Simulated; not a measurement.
A set of 12 reactions (ligand exchange), with CCSD(T)/CBS values in kJ/mol:

| reaction | ΔE |
| --- | --- |
| `[CH3][Ga]([F])[SH]` + HBr → `[CH3][Ga]([SH])[Br]` + H–F | -49.2 |
| `C[SiH]([SiH3])[SeH]` + `C=N` → `C=N[SiH](C)[SiH3]` + H₂Se | 35.0 |
| `[SiH3][SiH]1CCS1` + `[OH][AlH][SiH3]` → `[SiH3][O][AlH][SiH3]` + `C1CS[SiH2]1` | -103.9 |
| `[SiH3]C1(S)CO1` + `NN` → `NN[SiH3]` + `SC1CO1` | -46.8 |
| `CNB[SiH3]` + `OC(O)=S` → `OC(=S)O[SiH3]` + `BNC` | -109.4 |
| `B[SiH](C)[SiH3]` + `[NH2][AlH2]` → `C[SiH]([SiH3])[NH][AlH2]` + BH₃ | -65.4 |
| `COB(C)OC` + HCl → `COB(Cl)OC` + CH₄ | -85.2 |
| `BB(C)CCl` + CH₃OH → `BB(C)OC` + `CCl` | -122.8 |
| `[CH3][Ge]([NH2])([Cl])[Cl]` + H–F → `[CH3][Ge]([NH2])([F])[Cl]` + HCl | 3.2 |
| `C[O][W]([OH])([F])(=[S])[Cl]` + H–F → `[OH][W]([F])([F])(=[S])[Cl]` + CH₃OH | 70.4 |
| `[Cl][SnH2][GeH3]` + HCl → `[Cl][SnH2][Cl]` + GeH₄ | -40.2 |
| `B[SiH2][CH2][InH2]` + `[SiH3][SiH2][SeH]` → `B[Se][SiH2][SiH3]` + `[SiH3][CH2][InH2]` | -111.6 |

Isolated molecules relaxed with PBE0-D4/def2-TZVP; ΔE leaves out vibrations. CCSD(T)/CBS adds triple-zeta CCSD(T) − MP2 to the extrapolated MP2 energy (def2 sets, frozen cores). This one scheme is used for every species. DFT in def2-TZVPP. B3LYP here is the variant with VWN-RPA as its local correlation; programs differ in this. def2 core potentials past Kr. For Br, Ga, Ge, In, Se, Sn, W outer-core shells are correlated without core-valence functions, which leaves a few kJ/mol of doubt a bond. Scalar relativity is left out up to krypton. One conformer a species, not always the lowest.

Question: Give the mean, mean absolute and largest difference (level minus CCSD(T)/CBS, kJ/mol) for: PBE0-D4, B3LYP-D4, ωB97X-V, B2PLYP, PBE, r2SCAN, HF/def2-TZVPP, SCS-MP2/def2-TZVPP, CCSD/def2-TZVPP, CCSD(T)/def2-TZVPP, HF/def2-QZVPP, MP2/def2-QZVPP, SCS-MP2/def2-QZVPP, MP2/CBS(def2). (Estimate.)

Answer: the program gave:
```tsv
level	mean	mean absolute	largest
PBE0-D4	4.1	5.1	17.2
B3LYP-D4	-1.5	3.3	8.2
ωB97X-V	-1.1	4.4	11.0
B2PLYP	-3.9	5.8	10.9
PBE	5.6	9.8	26.2
r2SCAN	0.1	5.9	11.9
HF/def2-TZVPP	-12.1	13.2	-34.6
SCS-MP2/def2-TZVPP	-5.3	6.2	-12.8
CCSD/def2-TZVPP	-1.5	3.1	-6.2
CCSD(T)/def2-TZVPP	-0.7	2.2	4.9
HF/def2-QZVPP	-12.8	14.4	-37.3
MP2/def2-QZVPP	-3.0	4.4	-10.2
SCS-MP2/def2-QZVPP	-5.2	5.9	-13.0
MP2/CBS(def2)	-2.5	4.8	-9.2
```

The largest T1 diagnostic in the set is 0.022, for `[OH][W]([F])([F])(=[S])[Cl]` (customary mark 0.02).

CCSD(T)/CBS is a level of theory with its own doubt, and the functionals carry their triple-zeta basis error, so these figures describe this set and don't rank the functionals.

Wall times of runs on species here (2 to 15 atoms): PBE0-D4/def2-TZVPP single point (43 runs), 0.15 to 11 s each on 2 to 4 threads, plus one NVIDIA H100 GPU for 3 of the runs; wB97X-V/def2-TZVPP single point (43 runs), 0.4 to 22 s each on 2 to 4 threads, plus one NVIDIA H100 GPU for 3 of the runs; MP2/def2-QZVPP single point (31 runs), 3.6 to 60 s each on 2 to 4 threads, plus one NVIDIA H100 GPU for 3 of the runs; PBE0-D4/def2-TZVP vibrational analysis (34 runs), 1.2 s to 5.5 min each on 2 to 4 threads, plus one NVIDIA H100 GPU for one of the runs. They ran on various AMD EPYC, Arm Neoverse and Intel Xeon processors (where recorded). Some hosts and some GPUs were shared, so the times are rough. The program was a development build.
